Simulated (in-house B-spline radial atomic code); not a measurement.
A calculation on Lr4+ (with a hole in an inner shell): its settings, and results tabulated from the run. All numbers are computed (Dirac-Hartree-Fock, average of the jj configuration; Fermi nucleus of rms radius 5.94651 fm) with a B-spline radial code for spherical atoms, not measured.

In the input, a minus or plus after the letter marks the j = l - 1/2 or j = l + 1/2 subshell.

Command:
```bash
python run_scf.py task.json out
```
Settings (nuclear radius in fm, mass in u):
```
Z                103
configuration    1s2 2s2 2p-2 2p+3 3s2 3p6 3d10 4s2 4p6 4d10 4f14 5s2 5p6 5d10 5f14 6s2 6p6
hamiltonian      dirac
method           hf
spin_polarised   False
nucleus          fermi
rms_radius       5.94651
atomic_mass      266.11987
speed_of_light   137.035999084
```

Output (hartree, bohr):
```
 radial grid: 72 intervals, B-splines of order 8, outer radius 40.8511 bohr

 iter        energy (Eh)    residual
    1      -36864.739748    2.35e+00
    2      -36871.078146    5.70e-01
    3      -36879.361823    1.23e-01
    4      -36879.547203    3.90e-02
    5      -36879.567449    1.12e-02
    6      -36879.568721    1.47e-03
    7      -36879.568753    7.32e-04
    8      -36879.568768    2.59e-04
    9      -36879.568770    6.42e-06
   10      -36879.568770    1.29e-06
   11      -36879.568770    8.78e-08

 total energy                    -36879.56877
 kinetic                           48739.7502
 electron-nucleus                 -98455.6738
 electron-electron                 12836.3548

 first-order corrections (not in the total)
   Gaunt                            60.2460
   retardation                      -6.0384
   frequency dependence             -1.3748
   self-energy                      56.2316
   Uehling                         -17.1195
   Wichmann-Kroll                    1.0203
   recoil                            0.0421

 orbital      occ     eigenvalue          <r>       <r^2>       <1/r>     <1/r^2>       <r^4>       r_max    small
 1s1/2      2.000     -5685.9061    0.0114274 0.000186871     152.562     70389.6 1.04472e-07    0.006497  1.67e-01
 2s1/2      2.000     -1127.5680    0.0469002  0.00268314     39.8188     12596.6 1.31535e-05     0.04036  4.05e-02
 2p1/2      2.000     -1094.4311    0.0372504  0.00179135     39.8971     4252.42 7.19735e-06     0.02769  4.08e-02
 2p3/2      3.000      -841.3799    0.0491759  0.00295574      26.029     935.496 1.79942e-05     0.03814  3.25e-02
 3s1/2      2.000      -301.2374     0.122526   0.0173645     14.3172      3064.8 0.000461613      0.1145  1.42e-02
 3p1/2      2.000      -285.2988     0.114113   0.0153549     14.2571     1089.28 0.000380519       0.105  1.42e-02
 3p3/2      4.000      -224.0111      0.13486   0.0212232     10.6172     247.781 0.000708476      0.1253  1.19e-02
 3d3/2      4.000      -199.5251      0.11538   0.0156337     10.4781     139.199 0.000431018     0.09513  1.17e-02
 3d5/2      6.000      -187.7613     0.121435   0.0171909     9.81917     118.592 0.000511492      0.1004  1.12e-02
 4s1/2      2.000       -85.0278     0.263286   0.0784241     6.13542     869.368  0.00878435      0.2531  5.39e-03
 4p1/2      2.000       -77.3495     0.259527   0.0768447     6.03782     307.793  0.00862763      0.2478  5.31e-03
 4p3/2      4.000       -60.2229     0.297697    0.100767     4.81397     72.0064    0.014723       0.285  4.45e-03
 4d3/2      4.000       -48.1472     0.289814   0.0967571     4.63948     39.4191   0.0142856      0.2707  4.21e-03
 4d5/2      6.000       -45.0597     0.300902    0.104074     4.40677     33.7319   0.0164583      0.2812  4.00e-03
 4f5/2      6.000       -28.8479     0.281501   0.0917371     4.17919      20.979   0.0143851      0.2327  3.65e-03
 4f7/2      8.000       -27.9776     0.286732   0.0950215     4.09152     20.0058   0.0153669      0.2371  3.56e-03
 5s1/2      2.000       -21.8748     0.533932    0.318816     2.77212     239.571    0.141837      0.5121  1.87e-03
 5p1/2      2.000       -18.5302     0.547587     0.33691     2.66413      81.799    0.161259      0.5203  1.77e-03
 5p3/2      4.000       -13.9949     0.626001    0.440002     2.20103     19.3469    0.275708      0.5922  1.44e-03
 5d3/2      4.000        -9.0067     0.677368    0.521179     1.98438     9.59145    0.408123      0.6206  1.21e-03
 5d5/2      6.000        -8.2988     0.704673    0.563851      1.8894     8.16289    0.478475      0.6438  1.13e-03
 5f5/2      6.000        -2.5108     0.905388    0.972292      1.4454     3.54815     1.74867      0.7319  7.02e-04
 5f7/2      8.000        -2.3915     0.931734     1.03191     1.40308     3.31741     1.99033      0.7477  6.67e-04
 6s1/2      2.000        -4.6752      1.16394     1.51401     1.16729     50.3102     3.28645       1.068  4.72e-04
 6p1/2      2.000        -3.5212      1.26075     1.78342     1.06676     15.5754     4.64841       1.139  4.04e-04
 6p3/2      4.000        -2.6949      1.49389     2.49957     0.86479      3.3744     9.13132       1.337  2.84e-04
```

Time taken, with all properties: 1.8 s on 1 thread of Arm Neoverse V1 (shared host).

For the Dirac Hamiltonian the kinetic term is c α·p + (β - 1)c².
